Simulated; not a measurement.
Results of a calculation; reference values are marked as such.
Neutral astatine inside a hard spherical wall (all orbitals vanish at R), configuration held at [Hg] 6p5 and not refilled when levels cross. Code: a radial shooting solver on a logarithmic mesh with Libxc functionals. Model: scalar-relativistic Kohn-Sham, LDA (Slater exchange, VWN5 correlation), spin-polarised, spherical densities, finite nucleus; open shells are filled with parallel spins first (spin-orbit coupling, left out, can overturn this in heavy ions); Fermi nuclear charge, rms radius 5.5391 fm. Eigenvalues in eV for spin up, with the zero of energy where the potential of the charges vanishes at infinity; a dash marks a level that is unbound or too diffuse for the functional's potential to be trusted. A positive occupied level is held by the wall or, in an anion where self-interaction has pushed it up, behind a barrier. The pressure on the wall is -dE/dV.

| R (bohr) | E (hartree) | kinetic (hartree) | e(5p) | e(5d) | e(6s) | e(6p) | e(7s, empty) | e(6d, empty) | pressure (GPa) |
|---|---|---|---|---|---|---|---|---|---|
| free | -22848.0396 | 26076.165 | -116.94 | -39.798 | -19.846 | -7.074 | -0.763 | - | 0 |
| 20 | -22848.0396 | 26076.165 | -116.94 | -39.798 | -19.846 | -7.074 | -0.761 | 0.786 | < 0.0001 |
| 15 | -22848.0396 | 26076.165 | -116.94 | -39.798 | -19.846 | -7.074 | -0.734 | 1.039 | < 0.0001 |
| 7 | -22848.0315 | 26076.235 | -116.59 | -39.452 | -19.548 | -6.789 | 1.679 | 3.368 | 0.540 |
| 5 | -22847.9036 | 26077.014 | -114.14 | -37.077 | -17.600 | -4.630 | 10.355 | 8.717 | 18.3 |
| 4 | -22847.4403 | 26079.321 | -109.50 | -32.662 | -13.813 | 0.211 | 26.651 | 17.897 | 135 |
| 3 | -22844.9478 | 26090.012 | -96.778 | -20.841 | -0.971 | 17.647 | 77.983 | 46.406 | 1430 |
| 2.5 | -22840.0837 | 26109.367 | -81.821 | -6.716 | 18.871 | 44.082 | 145.91 | 84.768 | 6000 |
| 2 | -22824.3438 | 26167.441 | -50.829 | 25.230 | 74.256 | 114.25 | 302.73 | 175.09 | 32800 |
| 1.5 | -22760.9148 | 26373.677 | 28.022 | 117.14 | 264.73 | 336.25 | 735.96 | 428.45 | 260000 |

Time and hardware: 10 timed runs behind this needed 0.34 to 0.4 s of wall time each (median 0.36 s), on one thread (processor not recorded).
